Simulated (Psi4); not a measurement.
C4H9BO2, singlet, geometry from GFN2-xTB, with bond 12-3 at 1.6 times its length. Base run: SVWN/STO-3G (Psi4).

Geometry (Å):
```xyz
16

C      2.8977     0.6634     0.2532
B      1.4235     0.1878    -0.0201
C      0.2290     0.5241    -1.0256
C     -0.4339    -0.5970    -0.1977
C     -1.6626    -0.1935     0.6125
O     -2.7930    -0.0124    -0.2020
O      0.7175    -0.7777     0.6356
H      3.3461     0.1347     1.0889
H      2.9331     1.7288     0.4698
H      3.5261     0.5056    -0.6206
H     -0.2692     1.4875    -0.9327
H      0.4008     0.1545    -2.7164
H     -0.6397    -1.5149    -0.7579
H     -1.9179    -0.9858     1.3195
H     -1.4313     0.7200     1.1811
H     -2.5777     0.6298    -0.8888
```
Charge 0, spin multiplicity 1.
All else is at Psi4's defaults (density fitting).
Base energy -326.96469 Eh.

Each row names what was changed in the base input (with any setting that the change needs).

```
change                               ΔE vs base (µEh)  SCF cycles  grid points  basis functions
-----------------------------------  ----------------  ----------  -----------  ---------------
base                                              0.0           9       336914               44
damping_percentage = 50                         -19.2          49       336914               44
basis_guess = true                                0.0          10       336914               44
puream = true                                     0.0           9       336914               44
df_basis_scf = def2-universal-jkfit               0.0           9       336914               44
ints_tolerance = 1e-8                             0.0           9       336914               44
scf_initial_accelerator = ediis                   0.0           9       336914               44
diis_max_vecs = 3                                 0.0          16       336914               44
dft_radial_scheme = becke                         0.1           9       297672               44
guess = huckel                                    0.0          14       336914               44
dft_nuclear_scheme = becke                       13.4           9       334429               44
e_convergence = 1e-8                              0.0           9       336914               44
scf_type = disk_df                                0.0           9       336914               44
```
